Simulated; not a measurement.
Neutral roentgenium, 111 electrons, occupied as [Rn] 5f14 6d10 7s1 (a chosen configuration; the ground configuration is not known).

Method: scalar-relativistic Kohn-Sham, LDA (Slater exchange, VWN5 correlation), spin-polarised, spherical densities, point nucleus; open shells are filled with parallel spins first (spin-orbit coupling, left out, can overturn this in heavy ions); hard spherical wall at 20 bohr; computed with a radial shooting solver on a logarithmic mesh with Libxc functionals.

Energy parts (eV):
total: -1249051.39
kinetic: 1669304.00
electron-nucleus: -3346346.56
Hartree: 445711.71
exchange-correlation: -17720.53

Orbitals (lengths in bohr, moments of r in powers of bohr; <r^-3> diverges for s and p1/2):
orbital,occ.,eigenvalue (eV),<r^-3>,<r^2>,<r^4>
1s up,1,-188809.1,-,0.0001432,6.444e-08
1s down,1,-188809.1,-,0.0001432,6.444e-08
2s up,1,-38272.54,-,0.002089,7.904e-06
2s down,1,-38272.53,-,0.002089,7.904e-06
2p up,3,-28719.23,111400,0.002182,9.654e-06
2p down,3,-28719.22,111400,0.002182,9.654e-06
3s up,1,-10217.25,-,0.01362,0.0002826
3s down,1,-10217.24,-,0.01362,0.0002826
3p up,3,-7671.483,29210,0.01641,0.0004218
3p down,3,-7671.476,29210,0.01641,0.0004218
3d up,5,-6141.375,2590,0.01400,0.0003397
3d down,5,-6141.368,2590,0.01400,0.0003397
4s up,1,-2895.535,-,0.06099,0.005300
4s down,1,-2895.525,-,0.06099,0.005300
4p up,3,-2073.942,8444,0.07757,0.008684
4p down,3,-2073.931,8444,0.07757,0.008684
4d up,5,-1492.017,704.9,0.08367,0.01057
4d down,5,-1492.005,704.9,0.08367,0.01057
4f up,7,-947.0467,165.4,0.07583,0.009674
4f down,7,-947.0354,165.4,0.07583,0.009674
5s up,1,-739.5946,-,0.2359,0.07713
5s down,1,-739.5786,-,0.2359,0.07713
5p up,3,-466.9154,2404,0.3189,0.1431
5p down,3,-466.8953,2404,0.3189,0.1431
5d up,5,-256.0460,176.1,0.4117,0.2486
5d down,5,-256.0199,176.1,0.4117,0.2485
6s up,1,-127.9227,-,0.9967,1.396
6s down,1,-127.8810,-,0.9962,1.394
5f up,7,-63.1855,29.31,0.6224,0.6589
5f down,7,-63.1513,29.31,0.6220,0.6576
6p up,3,-56.4312,462.0,1.612,3.819
6p down,3,-56.3322,463.2,1.607,3.791
7s up,1,-9.0088,-,7.361,86.38
7s down,0,-8.5019,-,7.431,89.06
6d up,5,-6.7382,16.72,4.130,32.90
6d down,5,-6.3983,17.00,4.092,32.59
7p up,0,-1.0167,19.40,25.58,1270
7p down,0,-0.7383,16.73,29.35,1724
7d up,0,0.9869,0.06494,155.5,29720
7d down,0,0.9925,0.05893,156.7,30060
6f up,0,1.5914,0.0006276,187.2,39960
6f down,0,1.5925,0.0006170,187.5,40030

The highest occupied level is 6d down at -6.398 eV. The configuration is held as typed, so some empty levels lie below it. The density falls to 0.001 e/bohr^3 at r = 4.35 bohr. Summed over all electrons, <r^2> = 78.10 bohr^2, which gives a Langevin (diamagnetic) susceptibility term of -61.9 x 10^-6 cm^3/mol.

Run on one thread of a shared host, so times are rough (Arm Neoverse N1): 0.55 s of CPU time, 0.55 s wall, 15 iterations on 2390 mesh points.
